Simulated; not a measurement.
A set of 12 reactions (group exchange), with CCSD(T)/CBS values in kJ/mol:

```tsv
reaction	ΔE
`CBC(C)Cl` + `C=C=C(F)Cl` → `C=C=C(F)BC` + `CC(Cl)Cl`	-40.4
`C/N=C/[SeH]` + `N[SiH](O)S` → `N[Si](O)(S)[SeH]` + `C=NC`	-100.1
`CC[SiH](O)P` + `B1C[SiH2]1` → `PB1C[SiH2]1` + `CC[SiH2]O`	-8.6
`[CH3][GeH2][GeH3]` + `C[SiH2][GaH2]` → `C[SiH]([GaH2])[GeH2][GeH3]` + CH₄	-54.9
`S[SiH2]BCl` + `CCCCC=O` → `O=CCBCl` + `CCC[SiH2]S`	-65.0
`[CH3][InH][CH2]O` + `C=CF` → `[CH3][InH]/[CH]=C\F` + CH₃OH	-43.2
`B1N[SiH2]1` + `O=NO` → `OB1N[SiH2]1` + `N=O`	-148.3
`C#C[SiH](F)F` + `BC[SiH3]` → `BC([SiH3])C#C` + `F[SiH2]F`	64.9
`O/C=[C](\[AlH2])[SiH3]` + `[CH3][GaH2]` → `[SiH3][CH2][GaH2]` + `O/C=[CH]\[AlH2]`	4.3
`[SiH3][SiH2]OBCl` + `O=CC1CO1` → `ClBC1CO1` + `O=CO[SiH2][SiH3]`	97.0
`N[AsH][TeH]` + `COCF` → `COC(F)[TeH]` + `N[AsH2]`	117.2
`F[CH]([SiH3])[AlH][SiH3]` + `O/C=C/[SiH3]` → `O/C([SiH3])=C/[SiH3]` + `F[CH2][AlH][SiH3]`	9.2
```

Calculated with an electronic-structure code (gas phase, PBE0-D4/def2-TZVP geometries, no zero-point term in ΔE). CBS: MP2 limit from def2 TZ/QZ plus the TZ coupled-cluster correction, frozen cores. This one scheme is used for every species. Double bonds are as drawn, so ΔE can hold a change between cis and trans. DFT in def2-TZVPP. B3LYP here is the variant with VWN-RPA as its local correlation; programs differ in this. def2 core potentials past Kr. For As, Ga, Ge, In, Se, Te outer-core shells are correlated without core-valence functions, which leaves a few kJ/mol of doubt a bond. Scalar relativity is left out up to krypton. Each species was taken in one conformer, which may not be the lowest. Close contacts that the SMILES don't draw, and that count in the energies: Cl···B 2.30 Å in `CBC(C)Cl`.

Q: Give the mean, mean absolute and largest difference (level minus CCSD(T)/CBS, kJ/mol) for: PBE0-D4, B3LYP-D4, ωB97X-V, B2PLYP, PBE, r2SCAN, HF/def2-TZVPP, MP2/def2-TZVPP, CCSD/def2-TZVPP, CCSD(T)/def2-TZVPP, HF/def2-QZVPP, MP2/def2-QZVPP, SCS-MP2/def2-QZVPP, CCSD/CBS(def2). (Best estimate.)

A: Computed: 
| level | mean | mean absolute | largest |
| --- | --- | --- | --- |
| PBE0-D4 | 1.5 | 5.4 | 17.0 |
| B3LYP-D4 | 1.6 | 3.7 | 13.4 |
| ωB97X-V | 0.9 | 3.9 | 14.3 |
| B2PLYP | 1.9 | 3.7 | 11.0 |
| PBE | 5.0 | 8.5 | 40.7 |
| r2SCAN | 3.2 | 6.3 | 31.9 |
| HF/def2-TZVPP | -1.8 | 10.6 | -29.1 |
| MP2/def2-TZVPP | -0.5 | 2.8 | -6.6 |
| CCSD/def2-TZVPP | 0.0 | 3.0 | -7.7 |
| CCSD(T)/def2-TZVPP | 0.7 | 2.1 | 6.2 |
| HF/def2-QZVPP | -1.7 | 10.9 | -29.7 |
| MP2/def2-QZVPP | -0.9 | 2.4 | -7.3 |
| SCS-MP2/def2-QZVPP | -0.2 | 3.0 | 6.1 |
| CCSD/CBS(def2) | -0.7 | 2.2 | -9.9 |

The largest T1 diagnostic in the set is 0.020, for `O=NO` (customary mark 0.02).

CCSD(T)/CBS is a level of theory with its own doubt, and the functionals carry their triple-zeta basis error, so these figures describe this set and don't rank the functionals.

Wall-clock times of runs on species here (3 to 16 atoms): PBE0-D4/def2-TZVPP single point (48 runs), 0.25 to 12 s each on 2 to 4 threads, plus one NVIDIA H100 GPU for 3 of the runs; CCSD(T)/def2-QZVPP single point (5 runs), 1.6 to 87 s each on 2 to 4 threads, plus one NVIDIA H100 GPU for one of the runs; PBE0-D4/def2-TZVP relaxation (48 runs), 0.85 s to 2.7 min each on 2 to 4 threads, plus one NVIDIA H100 GPU for 3 of the runs; PBE0-D4/def2-TZVP vibrational analysis (37 runs), 1.7 s to 4.9 min each on 2 to 4 threads, plus one NVIDIA H100 GPU for one of the runs. They ran on various AMD EPYC, Arm Neoverse and Intel Xeon processors (where recorded). Some hosts and some GPUs were shared with other jobs. The program was a development build.
